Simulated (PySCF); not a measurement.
Species: (Me2Al-mu-F)2, C4H12Al2F2.
Geometry (PBE0-D3(BJ)/def2-SVP, Å), atoms numbered from 1 in this order:
```xyz
20
C4H12Al2F2 angstrom
Al     0.3242    1.3464   -0.3058
C     -0.2541    1.9893   -2.0463
C      1.3042    2.2913    1.0819
F     -1.0385    0.3652    0.4770
Al    -0.3460   -1.3443    0.3104
C     -1.3344   -2.3053   -1.0601
C      0.2569   -1.9717    2.0485
F      1.0119   -0.3646   -0.4836
H     -0.8897    1.2532   -2.5650
H     -0.8311    2.9255   -1.9654
H      0.6060    2.2013   -2.7036
H      1.4615    1.6607    1.9722
H      2.2976    2.6171    0.7305
H      0.7701    3.1984    1.4109
H     -1.4207   -1.7176   -1.9887
H     -2.3581   -2.5459   -0.7274
H     -0.8504   -3.2618   -1.3189
H      0.6847   -1.1560    2.6539
H      1.0340   -2.7481    1.9479
H     -0.5657   -2.4190    2.6308
```

Computed, not measured: TDDFT B3LYP/def2-SVPD, vertical, gas phase, core orbitals frozen in the response in PySCF 2.14.0, density-fitted response routines.

Q: What does the calculation give for the low-lying excited states?

A: 

```
state  E (eV)  λ (nm)       f  main configurations (H = HOMO, L = LUMO)
   S1    6.49   191.1   0.175                                 H→L (96%)
   S2    6.58   188.5  0.0000                  H-1→L (90%), H→L+1 (10%)
   S3    6.86   180.9  0.0000                               H→L+2 (95%)
   S4    6.98   177.6  0.0000                             H-1→L+2 (92%)
   S5    7.05   175.8  0.0000                  H→L+1 (89%), H-1→L (10%)
   S6    7.17   173.0   0.059                             H-1→L+1 (94%)
   S7    7.65   162.0  0.0006                               H→L+3 (94%)
   S8    7.66   161.9   0.092                H-1→L+3 (56%), H-2→L (38%)
   S9    7.93   156.3   0.023                H-2→L (58%), H-1→L+3 (40%)
  S10    7.95   155.9  0.0029                               H→L+4 (88%)
  S11    8.01   154.8   0.013                               H→L+5 (92%)
  S12    8.07   153.7  0.0001                             H-1→L+4 (89%)
  S13    8.12   152.6  0.0001                             H-1→L+5 (90%)
  S14    8.21   151.0  0.0000                H-3→L (48%), H-2→L+1 (44%)
  S15    8.34   148.6  0.0000                             H-2→L+2 (97%)
```

Triplets (Tamm–Dancoff): T1 6.23 eV, H→L (88%), H-1→L+1 (10%); T2 6.32 eV, H-1→L (80%), H→L+1 (17%); T3 6.65 eV, H→L+2 (90%); T4 6.75 eV, H-1→L+2 (86%), H→L+4 (10%).

The lowest singlet comes at 191 nm (626 kJ/mol) in the vacuum ultraviolet; it is strong; its leading configuration is HOMO→LUMO (96%). The lowest level is also the most intense of those listed (f = 0.175). S7/S8 lie within about 0.01 eV of each other. Löwdin shares by element: HOMO carbon 57% (atoms not listed hold the other 43%); LUMO aluminium 53%, carbon 9% or more (atoms not listed hold the other 38%). Orbital energies (eV): HOMO-3 -9.42, HOMO-2 -8.94, HOMO-1 -7.69, HOMO -7.56, LUMO -0.37, LUMO+1 0.14, LUMO+2 0.28. The listed states span 1.85 eV, and the widest gap between neighbours is 0.49 eV (S6 to S7). The oscillator strengths of these states sum to 0.367; summed over the whole spectrum of an exact calculation they would give the number of electrons, 80 (Thomas–Reiche–Kuhn). Only the lowest 15 singlets were computed, as vertical energies without vibronic structure.

Hardware: an Intel Xeon 6975P-C with 2 threads, shared host with 192 logical CPUs at a one-minute load of 90. Cost: 47 s wall, 1.8 min CPU (grids of density and orbitals included), 1.6 GiB resident at most.

One conformer stands for the species.
